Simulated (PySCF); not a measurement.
Isomers of C6H10OSSi, mass 158.022 u with the commonest isotopes. Level of theory: PBE0/pcSseg-1 in PySCF (dipole) on a GFN2-xTB geometry, gas phase. One conformer each, none proved a minimum here; rigid rotors.

Question: Order these by out-of-plane moment Σ m c² = (Ia + Ib − Ic)/2, smallest first.
A. `[CH2:1]=[C:2]([C:3]#[C:4][SiH2:5][CH3:6])[S@@:7]([CH3:8])=[O:9]` with C1–C2–S7–C8 -113°
B. `[CH2:1]=[CH:2][Si@@H:3]1[CH2:4][C@:5]([CH3:6])([CH:7]=[O:8])[S:9]1` with C1–C2–Si3–C4 35°, C4–C5–C7–O8 -8°
C. `[CH2:1]=[C:2]1[SiH2:3][S:4][C:5]([CH3:6])([CH3:7])[C:8]1=[O:9]` with C1–C2–Si3–S4 179°, C2–Si3–S4–C5 -15°, Si3–S4–C5–C6 -87°, S4–C5–C8–O9 146°
D. `[CH3:1][C:2]1([CH3:3])[S:4][SiH2:5][CH:6]=[CH:7][C:8]1=[O:9]` with C1–C2–S4–Si5 -66°, C2–S4–Si5–C6 -22°, S4–Si5–C6–C7 -5°, C6–C7–C8–O9 -135°
E. `[CH3:1][C@@:2]1([CH:3]=[O:4])[CH2:5][CH:6]=[CH:7][SiH2:8][S:9]1` with C1–C2–C3–O4 139°, C1–C2–C5–C6 -179°, C2–C5–C6–C7 -29°, C6–C7–Si8–S9 -9°, C7–Si8–S9–C2 32°
F. `[CH3:1][C:2](=[S:3])[C@@H:4]1[O:5][CH:6]=[CH:7][Si@H:8]1[CH3:9]` with C1–C2–C4–O5 26°
G. `[CH2:1]=[CH:2]/[CH:3]=[CH:4]/[Si@H:5]1[O:6][CH2:7][CH2:8][S:9]1` with C1–C2–C3–C4 179°, C3–C4–Si5–O6 144°, C4–Si5–O6–C7 138°, Si5–O6–C7–C8 -40°, O6–C7–C8–S9 44°, C7–C8–S9–Si5 -27°

Answer: G (39.44 u·Å²), A (44.61 u·Å²), F (51.05 u·Å²), C (65.40 u·Å²), B (89.39 u·Å²), D (90.79 u·Å²), E (121.07 u·Å²).

Question: Order these by rotational constant A, smallest first.
A. `[CH2:1]=[CH:2][Si@@H:3]1[CH2:4][C@:5]([CH3:6])([CH:7]=[O:8])[S:9]1` with C1–C2–Si3–C4 35°, C4–C5–C7–O8 -8°
B. `[CH2:1]=[CH:2]/[CH:3]=[CH:4]/[Si@H:5]1[O:6][CH2:7][CH2:8][S:9]1` with C1–C2–C3–C4 179°, C3–C4–Si5–O6 144°, C4–Si5–O6–C7 138°, Si5–O6–C7–C8 -40°, O6–C7–C8–S9 44°, C7–C8–S9–Si5 -27°
C. `[CH2:1]=[C:2]([C:3]#[C:4][SiH2:5][CH3:6])[S@@:7]([CH3:8])=[O:9]` with C1–C2–S7–C8 -113°
D. `[CH3:1][C@@:2]1([CH:3]=[O:4])[CH2:5][CH:6]=[CH:7][SiH2:8][S:9]1` with C1–C2–C3–O4 139°, C1–C2–C5–C6 -179°, C2–C5–C6–C7 -29°, C6–C7–Si8–S9 -9°, C7–Si8–S9–C2 32°
E. `[CH3:1][C:2]1([CH3:3])[S:4][SiH2:5][CH:6]=[CH:7][C:8]1=[O:9]` with C1–C2–S4–Si5 -66°, C2–S4–Si5–C6 -22°, S4–Si5–C6–C7 -5°, C6–C7–C8–O9 -135°
F. `[CH2:1]=[C:2]1[SiH2:3][S:4][C:5]([CH3:6])([CH3:7])[C:8]1=[O:9]` with C1–C2–Si3–S4 179°, C2–Si3–S4–C5 -15°, Si3–S4–C5–C6 -87°, S4–C5–C8–O9 146°

Answer: F (1491 MHz), D (1593 MHz), E (1657 MHz), A (1765 MHz), C (2709 MHz), B (3155 MHz).

Question: Order these by dipole moment, largest first.
A. `[CH3:1][C:2]1([CH3:3])[S:4][SiH2:5][CH:6]=[CH:7][C:8]1=[O:9]` with C1–C2–S4–Si5 -66°, C2–S4–Si5–C6 -22°, S4–Si5–C6–C7 -5°, C6–C7–C8–O9 -135°
B. `[CH2:1]=[C:2]1[SiH2:3][S:4][C:5]([CH3:6])([CH3:7])[C:8]1=[O:9]` with C1–C2–Si3–S4 179°, C2–Si3–S4–C5 -15°, Si3–S4–C5–C6 -87°, S4–C5–C8–O9 146°
C. `[CH3:1][C@@:2]1([CH:3]=[O:4])[CH2:5][CH:6]=[CH:7][SiH2:8][S:9]1` with C1–C2–C3–O4 139°, C1–C2–C5–C6 -179°, C2–C5–C6–C7 -29°, C6–C7–Si8–S9 -9°, C7–Si8–S9–C2 32°
D. `[CH2:1]=[CH:2][Si@@H:3]1[CH2:4][C@:5]([CH3:6])([CH:7]=[O:8])[S:9]1` with C1–C2–Si3–C4 35°, C4–C5–C7–O8 -8°
E. `[CH2:1]=[CH:2]/[CH:3]=[CH:4]/[Si@H:5]1[O:6][CH2:7][CH2:8][S:9]1` with C1–C2–C3–C4 179°, C3–C4–Si5–O6 144°, C4–Si5–O6–C7 138°, Si5–O6–C7–C8 -40°, O6–C7–C8–S9 44°, C7–C8–S9–Si5 -27°
F. `[CH2:1]=[C:2]([C:3]#[C:4][SiH2:5][CH3:6])[S@@:7]([CH3:8])=[O:9]` with C1–C2–S7–C8 -113°

Answer: F (3.41 D), A (3.28 D), B (2.34 D), D (2.08 D), C (1.91 D), E (1.13 D).

| SMILES | point group | Ia (u·Å²) | Ib (u·Å²) | Ic (u·Å²) | κ | μa (D) | μb (D) | μc (D) |
| --- | --- | --- | --- | --- | --- | --- | --- | --- |
| CC1(C)S[SiH2]C=CC1=O | C1 | 305.08 | 431.10 | 554.59 | -0.30 | 1.79 | 0.31 | 2.73 |
| C=C(C#C[SiH2]C)[S@@](C)=O | C1 | 186.57 | 1116.14 | 1213.48 | -0.97 | 3.22 | 0.63 | 0.96 |
| CC(=S)[C@@H]1OC=C[Si@H]1C | C1 | 311.01 | 509.51 | 718.42 | -0.37 | 3.06 | 0.65 | 0.57 |
| C=C1[SiH2]SC(C)(C)C1=O | C1 | 338.94 | 388.97 | 597.11 | 0.41 | 1.71 | 0.45 | 1.54 |
| C=C[Si@@H]1C[C@](C)(C=O)S1 | C1 | 286.29 | 494.22 | 601.73 | -0.61 | 0.33 | 1.24 | 1.64 |
| C=C/C=C/[Si@H]1OCCS1 | C1 | 160.21 | 999.75 | 1081.07 | -0.97 | 0.44 | 0.88 | 0.56 |
| C[C@@]1(C=O)CC=C[SiH2]S1 | C1 | 317.18 | 423.32 | 498.37 | -0.38 | 1.00 | 0.31 | 1.60 |

Cost: 7 timed runs behind this (PBE0/pcSseg-1 NMR shielding; inputs of 19 atoms) needed 44 s to 3 min of wall time each (median 91 s), on one thread of various AMD EPYC, Arm Neoverse and Intel Xeon processors. The hosts were shared with other jobs.
